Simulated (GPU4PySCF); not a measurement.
Al2(mu-OH)2(OMe)4 (C4H14Al2O6), SMILES C[O][Al]([OH])[O]C.C[O][Al]([OH])[O]C (of the two monomers; the molecule is their bridged dimer), neutral, multiplicity 1.

Geometry optimised at ωB97X-D3(BJ)/def2-TZVP. The isomer is the one that the SMILES or the coordinates give; other isomers of the formula were not compared. Other conformers were not sampled.

These are TDA-PBE/def2-SVPD (GPU4PySCF) values and carry that method's errors.

Vertical excitations. 

```csv
state,energy (eV),λ (nm),f,main pairs
S1,4.77,260,0.000,HOMO→LUMO 100 %
S2,4.82,257,0.000,HOMO−1→LUMO 100 %
S3,5.02,247,0.000,HOMO−2→LUMO 100 %
S4,5.20,238,0.000,HOMO−3→LUMO 99 %
S5,5.22,238,0.008,"HOMO−4→LUMO 69 %, HOMO−5→LUMO 29 %"
S6,5.23,237,0.015,"HOMO−5→LUMO 71 %, HOMO−4→LUMO 28 %"
S7,5.30,234,0.012,HOMO−6→LUMO 98 %
S8,5.44,228,0.000,HOMO−7→LUMO 100 %
S9,5.74,216,0.028,HOMO→LUMO+1 98 %
S10,5.78,215,0.000,HOMO−1→LUMO+1 99 %
S11,5.96,208,0.004,HOMO→LUMO+2 95 %
S12,5.97,208,0.017,HOMO−2→LUMO+1 92 %
T1,4.72,262,0,HOMO→LUMO 100 %
T2,4.77,260,0,HOMO−1→LUMO 100 %
T3,4.96,250,0,HOMO−2→LUMO 100 %
T4,5.14,241,0,HOMO−4→LUMO 91 %
```
Triplets are in the Tamm–Dancoff approximation.
